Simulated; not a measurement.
A set of 12 reactions (redistribution), with CCSD(T)/CBS values in kJ/mol:

| reaction | ΔE |
| --- | --- |
| `[Cl][Al]1[CH2][AlH]1` + `[K][I]` → `[I][Al]1[CH2][AlH]1` + `[Cl][K]` | 33.6 |
| `F[SiH2][InH2]` + `Cl[SiH2]B1CN1` → `[InH2][B]1CN1` + `F[SiH2][SiH2]Cl` | 12.1 |
| `BC[NH][GeH3]` + `CO[SiH2]S` → `B[SiH2]OC` + `SC[NH][GeH3]` | 116.9 |
| `CS[SiH2][SeH]` + `CN[CH2][AlH][NH2]` → `CS[SiH2][AlH][NH2]` + `CNC[SeH]` | 90.7 |
| `[BH2][AlH][CH2][SiH3]` + `CN(C)[SiH3]` → `[BH2][AlH][N](C)[SiH3]` + `CC[SiH3]` | -107.9 |
| `[BH2][AlH][CH2][SiH3]` + `BCCCl` → `[AlH2][CH2][SiH3]` + `BBCCCl` | -24.1 |
| `[CH3][SnH2][SiH2]F` + `COB(F)S` → `[CH3][SnH2][SiH2]S` + `COB(F)F` | -19.5 |
| `B[SiH](F)CC` + `O[SiH](F)[SiH3]` → `B[SiH](O)F` + `CC[SiH](F)[SiH3]` | 0.7 |
| `B[SiH](F)CC` + `C#[C][AlH][OH]` → `B[SiH](O)F` + `C#[C][AlH][CH2]C` | 46.8 |
| `[NH2][GeH2][NH][GeH2][NH2]` + `NC[SiH](N)F` → `N[CH2][GeH2][NH2]` + `[NH2][GeH2][NH][SiH](N)F` | -45.3 |
| `[F][Ta]([F])([F])([F])[F]` + `[OH][Zn][CH2]Cl` → `[OH][Ta]([F])([F])([F])[F]` + `[F][Zn][CH2]Cl` | -4.2 |
| `CCB(C)O` + `C[O][Ga]([SH])[O][SiH3]` → `CCB(O)O[SiH3]` + `C[O][Ga]([CH3])[SH]` | -60.0 |

Gas-phase electronic energies from the program, PBE0-D4/def2-TZVP geometries. CCSD(T)/CBS is the MP2 limit (def2-TZVPP, def2-QZVPP) plus CCSD(T) − MP2 in def2-TZVPP, frozen cores. This one scheme is used for every species. DFT in def2-TZVPP. def2 core potentials past Kr. For Ga, Ge, I, In, K, Se, Sn, Ta outer-core shells are correlated without core-valence functions, which leaves a few kJ/mol of doubt a bond. Scalar relativity is left out up to krypton. One conformer a species, not always the lowest.

**Question.** Give the mean, mean absolute and largest difference (level minus CCSD(T)/CBS, kJ/mol) for: PBE-D4, r2SCAN-D4, ωB97X-V, B2PLYP, PBE, PBE0, HF/def2-TZVPP, MP2/def2-TZVPP, CCSD/def2-TZVPP, HF/def2-QZVPP, MP2/def2-QZVPP, HF/CBS(def2), MP2/CBS(def2), CCSD/CBS(def2). (Best estimate.)

**Answer.** The program gave:
```
          level  mean  mean absolute  largest
         PBE-D4   0.6            4.8    -11.6
      r2SCAN-D4   1.8            3.9    -11.3
        ωB97X-V   1.8            3.4     10.7
         B2PLYP   1.6            2.7      9.0
            PBE   0.9            5.3    -13.8
           PBE0   0.9            4.4      9.5
  HF/def2-TZVPP   0.9            5.7     22.0
 MP2/def2-TZVPP   1.8            3.0      7.8
CCSD/def2-TZVPP   0.6            2.7     10.9
  HF/def2-QZVPP   0.8            5.3     19.0
 MP2/def2-QZVPP   1.3            2.5      8.4
   HF/CBS(def2)   0.8            5.2     18.6
  MP2/CBS(def2)   1.1            2.5     10.0
 CCSD/CBS(def2)   0.0            0.8     -2.3
```

The largest T1 diagnostic in the set is 0.018, for `[F][Ta]([F])([F])([F])[F]` (customary mark 0.02).

CCSD(T)/CBS is a level of theory with its own doubt, and the functionals carry their triple-zeta basis error, so these figures describe this set and don't rank the functionals.

Wall times of runs on species here (2 to 15 atoms): PBE-D4/def2-TZVPP single point (45 runs), 0.76 to 23 s each on 2 to 4 threads, plus one NVIDIA H100 GPU for 5 of the runs; r2SCAN-D4/def2-TZVPP single point (45 runs), 1.5 to 30 s each on 2 to 4 threads, plus one NVIDIA H100 GPU for 5 of the runs; wB97X-V/def2-TZVPP single point (45 runs), 2 to 54 s each on 2 to 4 threads, plus one NVIDIA H100 GPU for 5 of the runs; MP2/def2-QZVPP single point (37 runs), 4.7 to 48 s each on 2 to 4 threads, plus one NVIDIA H100 GPU for 4 of the runs; PBE0-D4/def2-TZVP relaxation (45 runs), 3.2 s to 7.6 min each on 2 to 4 threads, plus one NVIDIA H100 GPU for 7 of the runs; PBE0-D4/def2-TZVP vibrational analysis (28 runs), 13 s to 5 min each on 2 to 4 threads, plus one NVIDIA H100 GPU for 2 of the runs. They ran on various AMD EPYC, Arm Neoverse and Intel Xeon processors (where recorded). Some hosts and some GPUs were shared with other jobs. The program was a development build.
